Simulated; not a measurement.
1s eigenvalue (eV) across the periodic table, ions of charge +4 in their NIST ground configurations, period by period with the f blocks last; some elements are not shown. Method: scalar-relativistic Kohn-Sham, LDA (Slater exchange, Perdew-Wang correlation), spin-polarised, spherical densities, finite nucleus; open shells are filled with parallel spins first (spin-orbit coupling, left out, can overturn this in heavy ions); Fermi nuclear charge, rms radius of each element as measured or else 0.836 A^(1/3) + 0.57 fm; computed with a radial shooting solver on a logarithmic mesh with Libxc functionals.

C -354.80  N -476.87  O -616.47  F -773.12  Ne -948.12
Mg -1353.8  Al -1584.4  Si -1833.5  P -2134.7  S -2459.3  Cl -2808.5  Ar -3181.3
K -3577.8  Ca -3998.2  Sc -4442.3  Ti -4910.3  V -5406.9  Cr -5927.9  Mn -6473.4  Fe -7043.5  Co -7638.4  Ni -8258.8  Cu -8904.2  Zn -9574.6  Ga -10270  Ge -10991  As -11750  Se -12536  Br -13351  Kr -14194
Rb -15064  Sr -15962  Zr -17842  Nb -18828  Mo -19843  Tc -20887  Ru -21960  Rh -23062  Pd -24194  Ag -25356  Cd -26547  In -27769  Sn -29022  Sb -30313  Te -31636  I -32992  Xe -34381
Cs -35803  Ba -37258  Lu -63219  Hf -65251  Ta -67332  W -69456  Re -71622  Os -73831  Ir -76086  Pt -78385  Au -80730  Hg -83121  Tl -85560  Pb -88047  Bi -90589  Po -93180  At -95827  Rn -98521
Fr -101270  Ra -104080  Lr -153680  Rf -157570  Db -161550  Sg -165620  Bh -169780  Hs -174040
La -38747  Ce -40269  Pr -41820  Nd -43405  Pm -45024  Sm -46678  Eu -48368  Gd -50093  Tb -51856  Dy -53654  Ho -55491  Er -57365  Tm -59277  Yb -61229
Ac -106950  Th -109860  Pa -112840  U -115870  Np -118980  Pu -122130  Am -125350  Cm -128650  Bk -132010  Cf -135440  Es -138940  Fm -142510  Md -146150  No -149880

Run times: 101 timed runs behind this took 0.04 to 2.5 s of wall time each (median 0.2 s), on one thread (processor not recorded).
